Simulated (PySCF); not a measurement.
Finite-field polarisability of P⁻ (phosphorus, charge -1)

[Ne] 3s2 3p4, high-spin 3P determinant. Calculation: PySCF 2.14, in x2c-TZVPPall with one added diffuse shell each of s, p, d type (6s6p4d1f, 51 functions); scalar relativity by spin-free X2C-1e. Frozen: [Ne]. Energy changes in a uniform field (μhartree):

| axis | F (au) | HF | MP2 | CCSD | CCSD(T) |
| --- | --- | --- | --- | --- | --- |
| x | 0.002 | -104.378 | -109.306 | -109.408 | -111.207 |
| x | 0.004 | -417.724 | -437.461 | -437.896 | -445.102 |
| y | 0.0015 | -96.402 | -101.951 | -103.346 | -105.926 |
| y | 0.003 | -386.107 | -407.773 | -413.688 | -423.920 |

By symmetry the remaining axis equals x.

**Question.** Derive α along x at CCSD(T) from the two fields.

**Answer.** With ΔE = −αF²/2 − γF⁴/24, α = −(16 ΔE(F) − ΔE(2F))/(6F²) = 55.59 bohr³.

**Question.** And the mean polarisability at each level?

**Answer.** The components xx, yy, zz at CCSD(T) are 55.59, 94.14, 55.59, the third axis being equal by symmetry to one of the two computed. Means: HF 63.34, MP2 66.64, CCSD 67.08, CCSD(T) 68.44 bohr³.

The polarisability of an anion needs two sets of diffuse s and p functions; this basis lacks them, so these values show the method and not the converged property.
